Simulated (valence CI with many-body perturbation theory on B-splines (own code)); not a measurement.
# E1 transitions of Mt94+

Level of theory: relativistic CI+MBPT: five valence electrons over a frozen Dirac-Fock core [Ne], a basis of 9 s, 9 p, 8 d, 6 f, 3 g, 1 h functions for each j, with the one-electron correlation potential Σ1, the two-electron term Σ2, the three-electron term Σ3, Breit, model QED; selected CI, second order for the rest (own B-spline code, finite nucleus).

The last digits are not significant, and no measured levels were compared; by estimate large intervals hold to a few tenths of a per cent, small ones and those within an open d or f shell to about a per cent. Among the levels kept, up to 620 cm⁻¹ of a level comes from second order outside the variational space, and about a tenth of that is noise between levels of different J, which matters for small intervals.

Lines 1 to 50 of 223 in falling wavelength, among levels below 31910 × 10³ cm⁻¹, chosen from the strongest by gf and those to the six lowest levels. Wavelengths and rates use the calculated energies. Electric multipoles are in the length gauge, E1 and E2 with the static RPA response of the core. Weak lines are less certain than strong ones. Lines between different terms over intervals too small for the method are left out, as are lines whose strength nearly cancels. The highest levels of a list are the least certain.

Levels are named by their leading jj configuration (3d3/2^4 stands for four electrons in 3d with j = 3/2), which in mixed levels can hold well under half, so a name can repeat and another be missing. Letters in brackets count levels of one name in rising energy.

```
λ vac (nm)                               Upper                               Lower   A (s⁻¹)  log gf  Branch %
     5.533  (3s 3p1/2^2 3p3/2 3d3/2) J=5/2 [a]  (3s^2 3p1/2 3p3/2 3d3/2) J=3/2 [c]  3.62e+09   -2.00       0.7
     5.044          (3s 3p1/2^2 3d3/2^2) J=5/2          (3s^2 3p1/2 3d3/2^2) J=3/2  1.39e+10   -1.50       3.9
     4.657  (3s 3p1/2^2 3p3/2 3d3/2) J=3/2 [b]  (3s^2 3p1/2 3p3/2 3d3/2) J=3/2 [c]  7.81e+09   -1.99       0.1
     4.470      (3s 3p1/2^2 3p3/2 3d3/2) J=7/2  (3s^2 3p1/2 3p3/2 3d3/2) J=5/2 [b]  2.32e+10   -1.26       6.9
     4.214          (3s 3p1/2^2 3d3/2^2) J=1/2          (3s^2 3p1/2 3d3/2^2) J=1/2  5.12e+10   -1.56      19.5
     4.187  (3s 3p1/2^2 3p3/2 3d3/2) J=1/2 [b]  (3s^2 3p1/2 3p3/2 3d3/2) J=1/2 [c]  2.06e+10   -1.97       0.1
     3.981      (3s 3p1/2^2 3p3/2 3d5/2) J=9/2      (3s^2 3p1/2 3p3/2 3d5/2) J=9/2  3.21e+10   -1.12      28.6
     3.972  (3s 3p1/2^2 3p3/2 3d5/2) J=7/2 [a]  (3s^2 3p1/2 3p3/2 3d5/2) J=7/2 [b]  2.05e+10   -1.41       0.5
     3.956  (3s 3p1/2^2 3p3/2 3d3/2) J=5/2 [b]  (3s^2 3p1/2 3p3/2 3d3/2) J=3/2 [c]  9.98e+09   -1.85       0.0
     3.937          (3s 3p1/2^2 3p3/2^2) J=5/2          (3s^2 3p1/2 3p3/2^2) J=5/2  2.63e+10   -1.43       0.2
     3.886  (3s^2 3p1/2 3p3/2 3d3/2) J=3/2 [a]          (3s^2 3p1/2 3p3/2^2) J=1/2  6.46e+08   -3.23       0.0
     3.881  (3s 3p1/2^2 3p3/2 3d5/2) J=7/2 [a]  (3s^2 3p1/2 3p3/2 3d5/2) J=5/2 [b]  3.30e+10   -1.22       0.7
     3.851          (3s 3p1/2^2 3d3/2^2) J=5/2  (3s 3p1/2^2 3p3/2 3d3/2) J=5/2 [b]  2.87e+10   -1.42       8.2
     3.807  (3s 3p1/2^2 3p3/2 3d3/2) J=3/2 [a]  (3s^2 3p1/2 3p3/2 3d3/2) J=1/2 [b]  1.57e+10   -1.87       0.6
     3.761      (3s 3p1/2^2 3p3/2 3d5/2) J=9/2  (3s^2 3p1/2 3p3/2 3d5/2) J=7/2 [a]  6.86e+10   -0.84      61.2
     3.758  (3s 3p1/2^2 3p3/2 3d3/2) J=1/2 [a]  (3s^2 3p1/2 3p3/2 3d3/2) J=3/2 [b]  3.96e+10   -1.78       7.1
     3.748          (3s 3p1/2^2 3p3/2^2) J=5/2          (3s^2 3p1/2 3p3/2^2) J=3/2  5.01e+10   -1.20       0.4
     3.744  (3s 3p1/2^2 3p3/2 3d5/2) J=7/2 [b]  (3s^2 3p1/2 3p3/2 3d5/2) J=7/2 [b]  6.23e+09   -1.98       0.0
     3.739      (3s 3p1/2^2 3p3/2 3d5/2) J=5/2  (3s^2 3p1/2 3p3/2 3d5/2) J=5/2 [a]  4.63e+10   -1.24       0.4
     3.730  (3s^2 3p1/2 3p3/2 3d3/2) J=1/2 [a]          (3s^2 3p1/2 3p3/2^2) J=1/2  3.14e+10   -1.88       0.3
     3.710  (3s 3p1/2^2 3p3/2 3d3/2) J=5/2 [a]  (3s^2 3p1/2 3p3/2 3d3/2) J=5/2 [a]  4.58e+10   -1.25       8.5
     3.693      (3s 3p1/2^2 3p3/2 3d3/2) J=7/2      (3s^2 3p1/2 3p3/2 3d3/2) J=7/2  4.78e+10   -1.11      14.3
     3.683  (3s 3p1/2^2 3p3/2 3d3/2) J=3/2 [a]  (3s^2 3p1/2 3p3/2 3d3/2) J=5/2 [a]  3.70e+10   -1.52       1.3
     3.675      (3s 3p1/2^2 3p3/2 3d5/2) J=5/2  (3s^2 3p1/2 3p3/2 3d5/2) J=3/2 [a]  6.53e+10   -1.10       0.6
     3.663  (3s 3p1/2^2 3p3/2 3d5/2) J=7/2 [b]  (3s^2 3p1/2 3p3/2 3d5/2) J=5/2 [b]  2.03e+10   -1.49       0.1
     3.652  (3s 3p1/2^2 3p3/2 3d5/2) J=3/2 [b]      (3s^2 3p1/2 3p3/2 3d5/2) J=1/2  5.53e+10   -1.35       0.3
     3.645      (3s 3p1/2^2 3p3/2 3d5/2) J=1/2  (3s^2 3p1/2 3p3/2 3d5/2) J=3/2 [b]  6.27e+10   -1.60       1.9
     3.643  (3s 3p1/2^2 3p3/2 3d3/2) J=1/2 [a]  (3s^2 3p1/2 3p3/2 3d3/2) J=1/2 [a]  6.50e+10   -1.59      11.7
     3.636  (3s^2 3p1/2 3p3/2 3d3/2) J=1/2 [b]          (3s^2 3p1/2 3p3/2^2) J=1/2  7.87e+10   -1.51       1.6
     3.618  (3s 3p1/2^2 3p3/2 3d5/2) J=3/2 [b]  (3s^2 3p1/2 3p3/2 3d5/2) J=3/2 [b]  7.19e+10   -1.25       0.4
     3.617  (3s^2 3p1/2 3p3/2 3d3/2) J=3/2 [b]          (3s^2 3p1/2 3p3/2^2) J=1/2  8.41e+09   -2.18       0.1
     3.595  (3s^2 3p1/2 3d3/2 3d5/2) J=5/2 [a]  (3s^2 3p1/2 3p3/2 3d5/2) J=7/2 [b]  1.53e+10   -1.75       0.4
     3.591  (3s 3p1/2^2 3p3/2 3d3/2) J=5/2 [a]  (3s^2 3p1/2 3p3/2 3d3/2) J=3/2 [a]  4.29e+10   -1.30       7.9
     3.584  (3s^2 3p1/2 3p3/2 3d3/2) J=3/2 [a]          (3s^2 3p1/2 3p3/2^2) J=5/2  3.55e+10   -1.56       0.3
     3.576  (3s^2 3p1/2 3d3/2 3d5/2) J=7/2 [a]  (3s^2 3p1/2 3p3/2 3d5/2) J=7/2 [b]  2.18e+10   -1.48       0.3
     3.566  (3s 3p1/2^2 3p3/2 3d3/2) J=3/2 [a]  (3s^2 3p1/2 3p3/2 3d3/2) J=3/2 [a]  3.42e+10   -1.58       1.2
     3.565  (3s 3p1/2^2 3p3/2 3d3/2) J=5/2 [b]  (3s^2 3p1/2 3p3/2 3d3/2) J=5/2 [b]  4.09e+10   -1.33       0.0
     3.535          (3s 3p1/2^2 3d3/2^2) J=3/2          (3s^2 3p1/2 3d3/2^2) J=5/2  1.22e+11   -1.04      57.0
     3.533  (3s 3p1/2^2 3p3/2 3d5/2) J=3/2 [a]  (3s^2 3p1/2 3p3/2 3d5/2) J=5/2 [a]  8.50e+10   -1.20       1.0
     3.521  (3s^2 3p1/2 3d3/2 3d5/2) J=5/2 [a]  (3s^2 3p1/2 3p3/2 3d5/2) J=5/2 [b]  2.85e+10   -1.50       0.7
     3.511      (3s 3p1/2^2 3p3/2 3d3/2) J=7/2  (3s^2 3p1/2 3p3/2 3d3/2) J=5/2 [a]  1.51e+10   -1.65       4.5
     3.508  (3s 3p1/2^2 3p3/2 3d5/2) J=7/2 [a]      (3s^2 3p1/2 3p3/2 3d5/2) J=9/2  2.19e+10   -1.49       0.5
     3.502  (3s^2 3p1/2 3d3/2 3d5/2) J=7/2 [a]  (3s^2 3p1/2 3p3/2 3d5/2) J=5/2 [b]  1.54e+10   -1.65       0.2
     3.496      (3s^2 3p1/2 3d3/2 3d5/2) J=1/2  (3s^2 3p1/2 3p3/2 3d5/2) J=3/2 [b]  4.18e+10   -1.82       1.3
     3.476  (3s 3p1/2^2 3p3/2 3d5/2) J=3/2 [a]  (3s^2 3p1/2 3p3/2 3d5/2) J=3/2 [a]  2.39e+10   -1.76       0.3
     3.473  (3s^2 3p1/2 3p3/2 3d3/2) J=5/2 [a]          (3s^2 3p1/2 3p3/2^2) J=5/2  2.66e+10   -1.54      20.6
     3.445          (3s^2 3p1/2 3d3/2^2) J=5/2      (3s^2 3p1/2 3p3/2 3d3/2) J=7/2  8.91e+10   -1.02       1.2
     3.439  (3s^2 3p1/2 3d3/2 3d5/2) J=5/2 [b]  (3s^2 3p1/2 3p3/2 3d5/2) J=7/2 [b]  9.73e+10   -0.99       0.8
     3.427  (3s^2 3p1/2 3p3/2 3d3/2) J=3/2 [a]          (3s^2 3p1/2 3p3/2^2) J=3/2  4.39e+10   -1.51       0.4
     3.410  (3s 3p1/2^2 3p3/2 3d3/2) J=3/2 [b]  (3s^2 3p1/2 3p3/2 3d3/2) J=3/2 [b]  5.52e+10   -1.41       0.4
```

Run time: the calculation behind this took 2.6 min (wall time) on one thread of Arm Neoverse V2. The host was shared with other jobs.
